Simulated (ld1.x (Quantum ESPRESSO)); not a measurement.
**Pseudopotential generation for hafnium: ultrasoft, PBE, scalar-relativistic.**

```
Element                 : Hf
Generator               : ld1.x (Quantum ESPRESSO) 7.5
Type                    : ultrasoft
Functional              : PBE
Relativity              : scalar-relativistic
Frozen core             : [Kr] 4d10 4f14
Valence charge          : 12
Reference configuration : 5s2 5p6 5d2 6s1.75 6p0.25
Partial waves           : 5s (bound): rcut 1.45, rcutus 1.75 bohr; 6s (bound): rcut 1.45, rcutus 1.75 bohr; 5p (bound): rcut 1.90, rcutus 2.65 bohr; 6p (bound): rcut 1.90, rcutus 2.65 bohr; 5d (bound): rcut 2.40, rcutus 2.60 bohr; 5d channel at 1.25 Ry: rcut 2.40, rcutus 2.60 bohr; 5f channel at 0.1 Ry: rcut 1.70, rcutus 2.35 bohr; 5f channel at 1.8 Ry: rcut 1.70, rcutus 2.35 bohr
Local potential         : all-electron potential smoothed inside 2.50 bohr (lloc = -1)
Core correction         : none
Augmentation charge     : built from norm-conserving waves at rcut, not smoothed further
```

All-electron outer shells of the reference configuration (PBE, scalar-relativistic, ld1.x):

| shell | level (eV) | outermost node (bohr) | outermost maximum (bohr) |
| --- | --- | --- | --- |
| 4d | -207.05 | 0.23 | 0.47 |
| 5s | -67.40 | 0.55 | 1.01 |
| 5p | -35.95 | 0.60 | 1.16 |
| 4f | -17.21 | – | 0.45 |
| 6s | -5.35 | 1.37 | 2.89 |
| 5d | -3.00 | 0.67 | 1.69 |
| 6p | -1.58 | 1.66 | 4.00 |

Question: Is a potential produced?

Answer: No. ld1.x (Quantum ESPRESSO) 7.5 stopped with "compute_chi: n is too large": near the origin the numerical χ = (ε − T − V_loc)φ did not join its small-r series within 0.05 bohr.

Time and hardware: the run behind this lasted 0.27 s of wall time on one thread (processor not recorded).
